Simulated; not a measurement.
Results of a calculation; reference values are marked as such.
Db4+, 101 electrons, occupied as [Rn] 5f14 6d1 (the NIST ground configuration). Level of theory: scalar-relativistic Kohn-Sham, AM05, spin-polarised, spherical densities, finite nucleus; open shells are filled with parallel spins first (spin-orbit coupling, left out, can overturn this in heavy ions); Fermi nuclear charge, rms radius 5.96 fm (estimated from 0.836 A^(1/3) + 0.57 fm) (a radial shooting solver on a logarithmic mesh with Libxc functionals).

Unscreened Slater integrals over Kohn-Sham orbitals (cm^-1). They are taken over the spin-up orbitals. Empty in this configuration: 7s.

F0(6d,6d): 101860
F2(6d,6d): 55371
F4(6d,6d): 37352
F0(6d,5f): 125360
F2(6d,5f): 39100
F4(6d,5f): 20025
G1(6d,5f): 16966
G3(6d,5f): 14052
G5(6d,5f): 10982
F0(6d,6p): 116130
F2(6d,6p): 57363
G1(6d,6p): 63934
G3(6d,6p): 40400
F0(6d,6s): 121980
G2(6d,6s): 30196
F0(6d,7s): 87203
G2(6d,7s): 31905
F0(5f,5f): 222830
F2(5f,5f): 111790
F4(5f,5f): 73621
F6(5f,5f): 54325
F0(5f,6p): 165120
F2(5f,6p): 69084
G2(5f,6p): 39138
G4(5f,6p): 29890
F0(5f,6s): 193770
G3(5f,6s): 55846
F0(5f,7s): 99689
G3(5f,7s): 5897.1
F0(6p,6p): 142660
F2(6p,6p): 78435
F0(6p,6s): 156580
G1(6p,6s): 94226
F0(6p,7s): 94242
G1(6p,7s): 12157
F0(6s,6s): 178170
F0(6s,7s): 97326
G0(6s,7s): 4865.7
F0(7s,7s): 79197

Derived for the open shells (J is the average intra-shell exchange parameter used in DFT+U). 6d: Racah B = F2/49 - 5 F4/441 = 706.5 cm^-1, C = 35 F4/441 = 2964 cm^-1, C/B = 4.20, F4/F2 = 0.675, J = (F2 + F4)/14 = 6623 cm^-1.

Time and hardware: the run behind this took 0.49 s of wall time on one thread of Arm Neoverse N1. The host was shared with other jobs, which can slow a run.
